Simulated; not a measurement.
One elementary step

Start structure (CH₃BBrFO, singlet), relaxed at PBE0-D4/def2-TZVP:

B1  (0.519, -1.113, 0.294)
Br2  (1.802, -2.123, 1.300)
O3  (0.465, 0.208, 0.456)
C4  (-0.455, 1.031, -0.249)
H5  (-1.088, 0.448, -0.919)
F6  (-0.280, -1.766, -0.537)
H7  (0.112, 1.763, -0.825)
H8  (-1.076, 1.553, 0.480)
(Å)

The step: CH₃BBrFO ([CH3][O][B]([F])[Br]) → CH₂BFO ([F][B]1[CH2][O]1) + HBr; bonds formed: B1–C4, Br2–H5; bonds broken: B1–Br2, C4–H5. Basis: def2-TZVPP and def2-QZVPP; cores frozen in the correlated methods. Filled d shells of the heavier atoms are correlated. The def2 sets are not built for correlating such inner shells, so the correlated values are less sure here. Extrapolation: Hartree–Fock as exp(−7.88 √X), correlation as X^−2.97. Energies below are by CCSD(T) at an estimated basis limit (MP2 extrapolated from triple and quadruple zeta, plus CCSD(T) − MP2 in triple zeta).

What are the electronic barrier and the energy of the step, from the start structure to the end structure? (An estimate is asked for; the value comes from the calculation.)

Computed: Barrier 3.476 eV; step energy 2.597 eV (uphill); reverse barrier, their difference, 0.878 eV. Barrier and step energy count from the start structure, the reverse barrier from the end structure.

The saddle point: One imaginary mode of 768i cm⁻¹.
```tsv
pair	start (Å)	saddle (Å)	end (Å)
B1–C4	2.42	1.59	1.50
Br2–H5	4.46	1.61	1.42
B1–Br2	1.92	2.44	3.48
C4–H5	1.09	1.67	4.27
```

Zero-point energy (harmonic, PBE0-D4): ZPE is 1.379 eV at the start and 1.192 eV at the saddle, so the barrier goes from 3.476 to 3.289 eV.

No T1 diagnostic of these runs exceeds 0.012.

Labels in which every atom is bracketed show which atoms are joined, not bond orders.

For scale, one of the runs: CCSD(T)/def2-TZVPP, 214 basis functions, launched by `dft run in.yaml --threads 4 --pin off --events-out ev --progress --plain --max-ram 9574MiB`. Time: 2 min of wall clock on 4 CPU threads of an Intel Xeon; the host was shared. Peak host memory: 3.5 GiB.
